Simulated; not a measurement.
Reactions of `BCO[SiH2][AlH2]`.

Computed with an electronic-structure code on PBE0-D4/def2-TZVP structures; ΔE is electronic, products minus reactants. CBS: MP2 limit from def2 TZ/QZ plus the TZ coupled-cluster correction, frozen cores. This one scheme is used for every species. Each species was taken in one conformer, which may not be the lowest. Close contacts that the SMILES don't draw, and that count in the energies: H···Al 1.99 Å in `B[NH][AlH][Cl]`; O···B 1.68 Å in `BCO`.

(1) Order these by ΔE at CCSD(T)/CBS, lowest first. (An estimate is asked.)
A. `BCO[SiH2][AlH2]` + `OC[SiH2][SiH3]` → `[AlH2][O]C[SiH2][SiH3]` + `BCO[SiH3]`
B. `BCO[SiH2][AlH2]` + H–F → `F[SiH2][AlH2]` + `BCO`
C. `BCO[SiH2][AlH2]` + `BN=C` → `BC=NB` + `CO[SiH2][AlH2]`
D. `BCO[SiH2][AlH2]` + `[NH2][AlH][Cl]` → `B[NH][AlH][Cl]` + `CO[SiH2][AlH2]`
E. `BCO[SiH2][AlH2]` + `FCS` → `BCSCF` + `O[SiH2][AlH2]`
F. `BCO[SiH2][AlH2]` + `CC` → `CC[SiH2][AlH2]` + `BCO`
G. `BCO[SiH2][AlH2]` + `[CH2]1[NH][AlH]1` → `B[N]1[CH2][AlH]1` + `CO[SiH2][AlH2]`

Largest T1 diagnostic: 0.017, for `BC=NB`.

Answers

(1) A (-37.0 kcal/mol), G (-34.7 kcal/mol), D (-30.5 kcal/mol), E (-15.0 kcal/mol), B (-10.2 kcal/mol), C (-2.7 kcal/mol), F (+20.0 kcal/mol).

Wall-clock times of runs on species here (2 to 14 atoms): PBE0-D4/def2-TZVP relaxation (19 runs), 0.76 to 77 s each on 2 to 4 threads; PBE0-D4/def2-TZVP vibrational analysis (14 runs), 1.2 s to 3.5 min each on 2 threads. They ran on various Arm Neoverse and Intel Xeon processors (where recorded). Some hosts were shared, and the program was a development build.
